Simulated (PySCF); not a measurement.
# Ru(PH3)2(CO)3: computed shieldings and shifts

Ru(PH3)2(CO)3, C3H6O3P2Ru.

Bonds: Ru1-P2 2.313 Å, Ru1-P6 2.313 Å, Ru1-C10 1.913 Å, Ru1-C12 1.915 Å, Ru1-C14 1.915 Å, C10-O11 1.153 Å, C12-O13 1.153 Å, C14-O15 1.153 Å. P2 carries H3, H4, H5; P6 carries H7, H8, H9.

GIAO calculations in PySCF on the PBE0-D3(BJ)/def2-SVP structure: isolated species, scalar relativity only through the core potential, equivalent atoms averaged; basis pcSseg-1 (def2-TZVP on Ru).

(1) Give the isotropic shieldings (ppm) with PBE0, wB97X-D.

(2) And the chemical shifts, against references computed in the same way?

(3) Which part of the shielding of P2/P6 depends on the functional?

## Answers

(1) 
```csv
atoms,environment,PBE0,wB97X-D
P2/P6,"phosphorus bonded to Ru, 3 H",438.9,435.5
O11/O13/O15,oxygen bonded to C,-91.3,-91.2
C10/C12/C14,"carbon bonded to O, Ru",-39.4,-40.4
H3/H4/H5/H7/H8/H9,hydrogen on a phosphorus bonded to Ru,26.79,27.10
HOMO–LUMO gap (eV),–,5.24,8.68
```

(2) 
```json
{"atoms": "P2/P6", "nucleus, reference": "31P, H3PO4", "PBE0": "-128.8", "wB97X-D": "-128.3"}
{"atoms": "O11/O13/O15", "nucleus, reference": "17O, H2O", "PBE0": "425.8", "wB97X-D": "424.4"}
{"atoms": "C10/C12/C14", "nucleus, reference": "13C, TMS", "PBE0": "223.8", "wB97X-D": "224.9"}
{"atoms": "H3/H4/H5/H7/H8/H9", "nucleus, reference": "1H, TMS", "PBE0": "4.48", "wB97X-D": "4.28"}
```

(3) Diamagnetic: PBE0 967, wB97X-D 967 ppm; paramagnetic: PBE0 -528, wB97X-D -531 ppm. The diamagnetic part, set mainly by inner electrons, hardly moves; the paramagnetic part goes with low-lying magnetically allowed excitations and carries the spread.

Ru is described by an effective core potential, so it has no shielding of its own here; spin–orbit effects on the atoms bonded to it, which can be large, are absent, and the values of these neighbours are rough. Unscaled 17O shifts of doubly bonded oxygen tend to come out too high, by tens of ppm or more. Experimental scales use liquid or dissolved standards, which lie at an offset from isolated H2O (liquid H2O: subtract about 36 ppm) and H3PO4.

Wall-clock times with 15 atoms in the input: PBE0/pcSseg-1 Ru:def2-TZVP NMR shielding, 66 s; wB97X-D/pcSseg-1 Ru:def2-TZVP NMR shielding, 67 s. They ran on one thread of Arm Neoverse V1. This isn't a like-for-like benchmark. The hosts were shared, so the times are rough.
